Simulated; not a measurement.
A set of 12 reactions (group exchange), with CCSD(T)/CBS values in kJ/mol:

```json
{"reaction": "`C=C[Se][Si](F)(F)F` + `[F][AlH2]` → `C=[CH][AlH][F]` + `F[Si](F)(F)[SeH]`", "ΔE": "-52.5"}
{"reaction": "`CCC(C)Br` + `C[CH2][Mg][F]` → `C[CH](C)[Mg][F]` + `CCCBr`", "ΔE": "23.8"}
{"reaction": "`CC(Cl)BS` + `[SnH4]` → `C[CH](Cl)[SnH3]` + `BS`", "ΔE": "21.9"}
{"reaction": "`CBB(C)F` + `C=CCOC(F)(F)F` → `C=CBB(C)F` + `CCOC(F)(F)F`", "ΔE": "-20.1"}
{"reaction": "`[AlH2][NH][SiH2][GeH3]` + `OC(F)Cl` → `F[SiH2][NH][AlH2]` + `O[CH](Cl)[GeH3]`", "ΔE": "-162.8"}
{"reaction": "`[AlH2][BH][Al]([Cl])[Br]` + CH₄ → `[CH3][Al]([Cl])[Br]` + `[BH2][AlH2]`", "ΔE": "3.2"}
{"reaction": "`BOB[SiH2][AlH2]` + `N=C[SiH3]` → `B[SiH2]C=N` + `OB[SiH2][AlH2]`", "ΔE": "133.4"}
{"reaction": "`[SiH3][GeH2][B](Cl)Cl` + `CCO` → `CB(Cl)Cl` + `O[CH2][GeH2][SiH3]`", "ΔE": "-13.1"}
{"reaction": "`F[SiH2]OC[SiH3]` + `O=COCO` → `O=CO[SiH2]F` + `OCOC[SiH3]`", "ΔE": "17.2"}
{"reaction": "`OCBCl` + `C#C` → `C#CBCO` + HCl", "ΔE": "42.8"}
{"reaction": "`CSS[SiH2][SiH3]` + `CNC(O)O` → `OC(O)N[SiH3]` + `C[SiH2]SSC`", "ΔE": "-118.9"}
{"reaction": "`BN1B[SiH2]1` + `COCO` → `BOCO` + `CN1B[SiH2]1`", "ΔE": "-74.5"}
```

Gas-phase electronic energies from the program, PBE0-D4/def2-TZVP geometries. CCSD(T)/CBS is the MP2 limit (def2-TZVPP, def2-QZVPP) plus CCSD(T) − MP2 in def2-TZVPP, frozen cores. This one scheme is used for every species. DFT in def2-TZVPP. B3LYP here is the variant with VWN-RPA as its local correlation; programs differ in this. def2 core potentials past Kr. For Br, Ge, Mg, Se, Sn outer-core shells are correlated without core-valence functions, which leaves a few kJ/mol of doubt a bond. Scalar relativity is left out up to krypton. One conformer a species, not always the lowest.

Question: Give the mean, mean absolute and largest difference (level minus CCSD(T)/CBS, kJ/mol) for: PBE-D4, r2SCAN-D4, PBE0-D4, B3LYP-D4, ωB97M-V, PBE, r2SCAN, MP2/def2-TZVPP, CCSD/def2-TZVPP, HF/def2-QZVPP, MP2/def2-QZVPP, SCS-MP2/def2-QZVPP, MP2/CBS(def2), CCSD/CBS(def2). (Best estimate.)

Answer: The calculation gave: 
```
             level  mean  mean absolute  largest
            PBE-D4   5.5            8.8     34.4
         r2SCAN-D4   3.0            4.5     20.6
           PBE0-D4   4.4            6.4     28.2
          B3LYP-D4   2.9            4.5     14.2
           ωB97M-V   1.0            3.9     10.7
               PBE   4.4            8.0     34.1
            r2SCAN   2.7            4.5     20.3
    MP2/def2-TZVPP  -1.3            3.3     -9.6
   CCSD/def2-TZVPP   0.2            1.9      6.2
     HF/def2-QZVPP  -0.8            7.0     13.9
    MP2/def2-QZVPP  -2.0            3.8    -11.1
SCS-MP2/def2-QZVPP  -1.9            3.6    -10.4
     MP2/CBS(def2)  -2.1            4.2    -12.4
    CCSD/CBS(def2)  -0.6            1.1     -2.5
```

The largest T1 diagnostic in the set is 0.017, for `BOB[SiH2][AlH2]` (customary mark 0.02).

CCSD(T)/CBS is a level of theory with its own doubt, and the functionals carry their triple-zeta basis error, so these figures describe this set and don't rank the functionals.

Wall times of runs on species here (2 to 14 atoms): PBE-D4/def2-TZVPP single point (48 runs), 0.25 to 6 s each on 2 to 4 threads, plus one NVIDIA H100 GPU for 6 of the runs; B3LYP-D4/def2-TZVPP single point (48 runs), 0.25 to 9.5 s each on 2 to 4 threads, plus one NVIDIA H100 GPU for 6 of the runs; B97M-V/def2-TZVPP single point (33 runs), 0.7 to 17 s each on 2 to 4 threads, plus one NVIDIA H100 GPU for 3 of the runs; wB97M-V/def2-TZVPP single point (48 runs), 0.8 to 23 s each on 2 to 4 threads, plus one NVIDIA H100 GPU for 6 of the runs; PBE0-D4/def2-TZVP relaxation (48 runs), 0.65 s to 2.9 min each on 2 to 4 threads, plus one NVIDIA H100 GPU for 6 of the runs; PBE0-D4/def2-TZVP vibrational analysis (33 runs), 1.5 s to 4.2 min each on 2 to 4 threads, plus one NVIDIA H100 GPU for 3 of the runs. They ran on various AMD EPYC, Arm Neoverse and Intel Xeon processors (where recorded). Some hosts and some GPUs were shared with other jobs. The program was a development build.
